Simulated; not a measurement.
Reactions of CH₆Cl₂O₂Si₂ (`CO[SiH](Cl)[SiH](O)Cl`).

Isolated molecules relaxed with PBE0-D4/def2-TZVP; ΔE leaves out vibrations. CBS: MP2 limit from def2 TZ/QZ plus the TZ coupled-cluster correction, frozen cores. This one scheme is used for every species, atoms too. DFT in def2-TZVPP. B3LYP here is the variant with VWN-RPA as its local correlation; programs differ in this. No spin–orbit coupling; open shells (•) take unrestricted orbitals. Spin–orbit coupling would lower the free atoms: a little for C, Cl, O, Si. Bonds to Se are less sure, by a few kJ/mol each and by 10 to 20 or more in all where they break to atoms, as the def2 sets lack core-valence functions. Scalar relativity is left out up to krypton. Each species was taken in one conformer, which may not be the lowest.

```json
{"reaction": "`CO[Si@H](Cl)[Si@H](O)Cl` → `O[SiH](Cl)Cl` + `CO[SiH]`", "r2SCAN-D4 (kJ/mol)": "191", "PBE0-D4 (kJ/mol)": "190", "B3LYP-D4 (kJ/mol)": "172"}
{"reaction": "`CO[Si@H](Cl)[Si@H](O)Cl` + `CNCO` → `CN(C)CO` + `O[Si@@H](Cl)[Si@@H](O)Cl`", "r2SCAN-D4 (kJ/mol)": "-34", "PBE0-D4 (kJ/mol)": "-33", "B3LYP-D4 (kJ/mol)": "-28"}
{"reaction": "`CO[Si@H](Cl)[Si@H](O)Cl` → `CO[SiH2]Cl` + `O[Si]Cl`", "r2SCAN-D4 (kJ/mol)": "138", "PBE0-D4 (kJ/mol)": "138", "B3LYP-D4 (kJ/mol)": "117"}
{"reaction": "`CO[Si@H](Cl)[Si@H](O)Cl` → `CO[SiH](Cl)Cl` + `O[SiH]`", "r2SCAN-D4 (kJ/mol)": "195", "PBE0-D4 (kJ/mol)": "194", "B3LYP-D4 (kJ/mol)": "175"}
{"reaction": "`CO[Si@H](Cl)[Si@H](O)Cl` + H₂O → `O[Si@@H](Cl)[Si@@H](O)Cl` + CH₃OH", "r2SCAN-D4 (kJ/mol)": "5", "PBE0-D4 (kJ/mol)": "5", "B3LYP-D4 (kJ/mol)": "7"}
{"reaction": "`CO[Si@H](Cl)[Si@H](O)Cl` + `CB(F)[SeH]` → `C[Se]B(C)F` + `O[Si@@H](Cl)[Si@@H](O)Cl`", "r2SCAN-D4 (kJ/mol)": "-44", "PBE0-D4 (kJ/mol)": "-45", "B3LYP-D4 (kJ/mol)": "-40"}
{"reaction": "`CO[Si@H](Cl)[Si@H](O)Cl` + H–F → `O[Si@H](Cl)[Si@H](F)Cl` + CH₃OH", "r2SCAN-D4 (kJ/mol)": "-31", "PBE0-D4 (kJ/mol)": "-26", "B3LYP-D4 (kJ/mol)": "-28"}
{"reaction": "`CO[Si@H](Cl)[Si@H](O)Cl` + H₂O → `CO[Si@@H](O)[Si@@H](O)Cl` + HCl", "r2SCAN-D4 (kJ/mol)": "11", "PBE0-D4 (kJ/mol)": "15", "B3LYP-D4 (kJ/mol)": "9"}
{"reaction": "`CO[Si@H](Cl)[Si@H](O)Cl` + NH₃ → `N[SiH](O)Cl` + `CO[SiH2]Cl`", "r2SCAN-D4 (kJ/mol)": "-77", "PBE0-D4 (kJ/mol)": "-68", "B3LYP-D4 (kJ/mol)": "-75"}
{"reaction": "`CO[Si@H](Cl)[Si@H](O)Cl` → C• + 2 Cl• + 6 H• + 2 O• + 2 Si•", "r2SCAN-D4 (kJ/mol)": "4740", "PBE0-D4 (kJ/mol)": "4699", "B3LYP-D4 (kJ/mol)": "4692"}
```

(1) Give the CCSD(T)/CBS values in the same order. (Estimate.)

Largest T1 diagnostic: 0.016, for `O[SiH]`.

Results:

(1) The program gave: 175, -35, 124, 176, 9, -47, -24, 12, -81, 4738 kJ/mol.

Wall times of runs on species here (2 to 14 atoms): PBE0-D4/def2-TZVPP single point (20 runs), 0.15 to 8.5 s each on 2 to 4 threads, plus one NVIDIA H100 GPU for 3 of the runs; B3LYP-D4/def2-TZVPP single point (20 runs), 0.25 to 9 s each on 2 to 4 threads, plus one NVIDIA H100 GPU for 3 of the runs; CCSD(T)/def2-TZVPP single point (20 runs), 0.25 s to 8.1 min each on 2 to 4 threads, plus one NVIDIA H100 GPU for 4 of the runs; PBE0-D4/def2-TZVP vibrational analysis (15 runs), 0.8 s to 5.4 min each on 2 to 4 threads. They ran on various AMD EPYC, Arm Neoverse and Intel Xeon processors (where recorded). Some hosts and some GPUs were shared with other jobs. The program was a development build.
